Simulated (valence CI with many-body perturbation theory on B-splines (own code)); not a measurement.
## Db100+: one-electron terms

Calculated by configuration interaction combined with many-body perturbation theory (CI+MBPT): three valence electrons over a frozen Dirac-Fock core [He], a basis of 11 s, 11 p, 10 d, 8 f, 5 g, 2 h functions for each j, with the one-electron correlation potential Σ1, the two-electron term Σ2, the three-electron term Σ3, Breit, model QED; selected CI, second order for the rest, scaled by the run's own slope (own B-spline code, finite nucleus).

The last digits are not significant, and no measured levels were compared; by estimate large intervals hold to a few tenths of a per cent, small ones and those within an open d or f shell to about a per cent.

These are the spectroscopic orbitals of the CI (the correlating ones are not listed), shaped by the core and the other valence electrons. h is the expectation value of the core's Dirac-Fock operator, without the valence repulsion; Σ1 is computed up to l = 3 at one energy for each symmetry, that of its lowest orbital but kept below the first core excitation, so for empty shells it is not the orbital's own correlation shift; Breit and QED include the response of the core, and the two lowest orbitals of each symmetry also the frequency dependence of Breit exchange, which makes a step in that column.

```
Orbital  h (hartree)  Σ1 (cm⁻¹)  Breit (cm⁻¹)  QED (cm⁻¹)  ⟨r⟩ (bohr)
  2s1/2      -1695.8      -2366        460897      662660     0.04417
  3s1/2      -714.19       -654        123204      187355      0.1074
  4s1/2      -386.49       -261         47036       75038      0.2006
  5s1/2      -240.87       -129         22994       37041      0.3235
  6s1/2      -164.12      -72.5         12889       20869      0.4761
  7s1/2      -118.89      -44.7          7932       12881      0.6583
  2p1/2      -1683.7      -8727        957765      133061     0.03471
  3p1/2      -711.08      -2152        239030       28292     0.09839
  4p1/2      -385.28       -836         87715       10799      0.1919
  5p1/2      -240.28       -408         42492        5239      0.3151
  6p1/2       -163.8       -228         23710        2928      0.4680
  7p1/2      -118.68       -140         14554        1799      0.6506
  2p3/2      -1379.1      -2463        192394      122107     0.04601
  3p3/2      -620.21       -637         58222       32728      0.1150
  4p3/2      -347.65       -256         36112       13288      0.2142
  5p3/2      -221.35       -127         18280        6656      0.3432
  6p3/2         -153      -72.5         10483        3796      0.5019
  7p3/2      -111.96      -45.2          6559        2368      0.6901
  3d3/2      -619.32       -266          7163        2287     0.09583
  4d3/2      -347.27       -122          4027        1723      0.1952
  5d3/2      -221.16      -64.0          1814        1031      0.3244
  6d3/2      -152.89      -37.4          1098         638      0.4834
  7d3/2      -111.89      -23.7           709         416      0.6719
  3d5/2      -598.81       -180          2030        9897      0.1008
  4d5/2      -338.51      -80.7          1161        4813      0.2014
  5d5/2      -216.67      -42.3           560        2593      0.3320
  6d5/2      -150.29      -24.8           342        1537      0.4923
  7d5/2      -110.26      -15.7           222         981      0.6821
  4f5/2      -338.46      -17.7          40.2        -967      0.1721
  5f5/2      -216.64      -10.3          33.7        -442      0.3028
  6f5/2      -150.28       -6.4          17.9        -238      0.4632
  7f5/2      -110.25       -4.2          12.6        -143      0.6532
  4f7/2      -334.38      -15.1          12.3        1019      0.1754
  5f7/2      -214.54       -8.7          10.4         573      0.3066
  6f7/2      -149.06       -5.3           5.3         348      0.4676
  7f7/2      -109.48       -3.5           3.7         225      0.6582
  5g7/2      -214.54                      0.2        -338      0.2671
  6g7/2      -149.06                      0.2        -195      0.4281
  7g7/2      -109.48                      0.1        -123      0.6189
  5g9/2      -213.31                      0.0         270      0.2696
  6g9/2      -148.34                      0.1         159      0.4309
  7g9/2      -109.03                      0.0         101      0.6220
  6h9/2      -148.34                                           0.3814
 6h11/2      -147.87                                           0.3834
```

Among the shells of the start configuration 2s2 2p1, Σ1 is largest in size for 2p1/2, where it is 0.0024 % of h.

Lowest root of each symmetry, sizes in configuration state functions:

| J | Parity | Roots | Reference | Variational | Second order | Change by selected CI (cm⁻¹) | Change by second order (cm⁻¹) |
| --- | --- | --- | --- | --- | --- | --- | --- |
| 1/2 | even | 27 | 82 | 15091 | 7439 | -38340 | 0 |
| 3/2 | even | 31 | 120 | 24456 | 23195 | -20411 | 0 |
| 5/2 | even | 26 | 121 | 27715 | 34580 | -21697 | -1 |
| 7/2 | even | 13 | 89 | 21837 | 29505 | -12998 | -4 |
| 9/2 | even | 6 | 60 | 13063 | 20724 | -13045 | -4 |
| 11/2 | even | 1 | 26 | 3465 | 6600 | -10413 | 0 |
| 13/2 | even | 1 | 10 | 4119 | 5598 | -12654 | -1 |
| 1/2 | odd | 26 | 80 | 14824 | 7668 | -34579 | 0 |
| 3/2 | odd | 33 | 122 | 24414 | 23299 | -24040 | 0 |
| 5/2 | odd | 24 | 116 | 26427 | 32274 | -20399 | -1 |
| 7/2 | odd | 15 | 92 | 22755 | 32725 | -15657 | -2 |
| 9/2 | odd | 5 | 55 | 11080 | 17840 | -8688 | -6 |
| 11/2 | odd | 2 | 29 | 5608 | 11458 | -12692 | -2 |

Cost: the run behind this took 70 s of wall time on one thread of AMD EPYC 7R43 (Zen 3). The host was shared, so the time is rough.
